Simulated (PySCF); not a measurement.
Two-component Hartree-Fock for Am⁶¹⁺ (americium, charge +61)

Start: [Ar] 3d10 4s2 4p4; 4p1/2 filled at m_j = -1/2, +1/2; 4p3/2 filled at m_j = +1/2, +3/2. Calculated with PySCF 2.14 in an even-tempered Gaussian basis (16 s from 11 bohr⁻², ratio 2.8; 14 p from 14 bohr⁻², ratio 2.8; 8 d from 25 bohr⁻², ratio 2.8; 4 f from 61 bohr⁻², ratio 3): generalised Hartree-Fock with the X2C-1e Hamiltonian and a Gaussian nucleus; one run each with spin-orbit coupling (SO) switched off, then screened by Boettger's factors.

```csv
spinor shell,electrons,"ε, spin-free (eV)","ε, screened SO (eV)",weight of nominal j (screened SO),"rms radius, screened SO (bohr)"
1s1/2,2,-129508.7,-129403.6,1.000,0.0145
2s1/2,2,-27666.0,-27629.2,1.000,0.0588
2p1/2,2,-23448.0,-26789.8,1.000,0.0491
2p3/2,4,-23448.0,-22280.4,1.000,0.0590
3s1/2,2,-9697.8,-9682.9,1.000,0.149
3p1/2,2,-8507.4,-9316.6,1.000,0.141
3p3/2,4,-8507.4,-8210.5,1.000,0.159
3d3/2,4,-7533.4,-7658.8,1.000,0.137
3d5/2,6,-7533.4,-7436.2,1.000,0.141
4s1/2,2,-4624.1,-4619.0,1.000,0.310
4p1/2,2,-4205.5,-4468.3,1.000,0.300
4p3/2,2,-4205.5,-4106.5,1.000,0.323
```

```tsv
quantity	spin-free	screened SO
E (hartree)	-27236.04983	-27349.52054
M_J	2	2
⟨J²⟩	6.000	6.001
⟨L²⟩	2.000	3.472
⟨S²⟩	2.000	1.540
```

Each row is a mean over spinors that exchange with the open shell spreads.

Breit and QED terms are absent; they matter most for the inner s and p1/2 levels.

Densities and radii are taken from the X2C orbitals without a picture-change correction, which distorts them close to the nucleus.

Without spin-orbit coupling the j labels of p, d and f shells carry no meaning; the spin-free column gives the mean over the occupied spinors of each nl shell.

Cost: of two timed runs behind this, the shorter took 6.7 s of wall time and the longer 14 s, on one thread of AMD EPYC 7B13. The hosts were shared with other jobs, which can slow a run. Work shared with other runs, such as the integrals, isn't counted.
